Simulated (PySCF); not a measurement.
## Static response to an electric field

Compound: C6H7ClO.
Geometry (GFN2-xTB, Å), atoms numbered from 1 in this order:
```
atom  x, y, z in Å
O1     2.9783   -0.8233    0.4858
C2     2.2967    0.0039   -0.0316
Cl3    3.0813    1.3767   -0.8564
C4     0.8530    0.0602   -0.0830
C5     0.0731    0.9598   -0.6926
C6    -1.3722    0.6402   -0.5256
C7    -1.3880   -0.4343    0.5748
C8     0.0333   -1.0159    0.5862
H9     0.4137    1.8053   -1.2640
H10   -1.9618    1.5202   -0.2678
H11   -1.7641    0.2527   -1.4706
H12   -2.1418   -1.1971    0.3950
H13   -1.6019    0.0315    1.5367
H14    0.0996   -1.9367    0.0022
H15    0.3964   -1.2354    1.5889
```

Level: B3LYP/def2-SVPD (PySCF), static field, nuclei fixed, core orbitals frozen in the response. The polarisability tensor in these axes (au):

```
x   108.88  -0.46   0.78
y    -0.46  83.67 -14.91
z     0.78 -14.91  70.33
```

Task: Diagonalise the tensor; give its mean and Δα, where Δα² is half the sum of the squared differences of the eigenvalues.

Result: Principal values 60.66, 93.29 and 108.93 au; mean 87.63 au = 12.99 Å³ = 14.45 × 10⁻⁴⁰ C²·m²/J; Δα = 42.65 au (49 % of the mean).

Task: What is the dipole moment, and where does it point?

Result: (-4.24, 0.54, -0.46) D, 4.30 D in size, pointing from the negative to the positive side. Measured along this direction, the outermost atoms are O1 at the negative end and H10 at the positive end.

Task: Form Σ f/ω² (atomic units) for the 8 lowest TDDFT singlets, given as eV and f, and set it beside the mean polarisability, which is this sum over all singlets: 4.37, 0.0005; 5.03, 0.2118; 5.31, 0.0007; 5.85, 0.0633; 6.75, 0.0023; 6.85, 0.0071; 6.87, 0.0138; 7.02, 0.0013.

Result: They add up to 7.98 au, 9.1 % of the 87.63 au; the largest single term is 6.19 au, from the state at 5.03 eV. Terms in order: 0.02, 6.19, 0.02, 1.37, 0.04, 0.11, 0.22, 0.02 au. Higher excitations give the rest. The strengths listed sum to 0.301.

Task: How large is μ²/3kT at 400 K beside α?

Result: In Gaussian units μ²/3kT = 111.42 Å³ against 12.99 Å³, a ratio of 8.58; the Debye molar polarisation (4π/3)N_A(α + μ²/3kT) is 313.8 cm³/mol, leaving out the vibrational part.

Task: What are the principal values of the traceless quadrupole moment, Θ = ½Σq(3rr − r²1), about the centre of nuclear charge?

Result: -4.47, 1.69, 2.79 D·Å. The values depend on the origin, since the dipole doesn't vanish. The electronic extent ⟨r²⟩ about the same centre is 1264 bohr², a root-mean-square distance of 2.28 Å for the 68 electrons.

Task: Find the Langevin capture rate constant for NO+ (29.998 u) meeting this molecule (130.019 u), k = 2.342 × 10⁻⁹ cm³/s × √(α in Å³ / reduced mass in u).

Result: The reduced mass is 24.37 u, so k = 1.71 × 10⁻⁹ cm³/s. The formula leaves out the permanent dipole, which adds to the capture rate.

One conformer (not necessarily the lowest) at the GFN2-xTB geometry, without solvent, vibrations or thermal averaging.

The TDDFT B3LYP/def2-SVPD run behind this (15 atoms in its input) needed 43 s of wall time on one thread of Arm Neoverse V2, with a peak memory of 0.93 GiB. The host was shared with other jobs, which can slow a run.
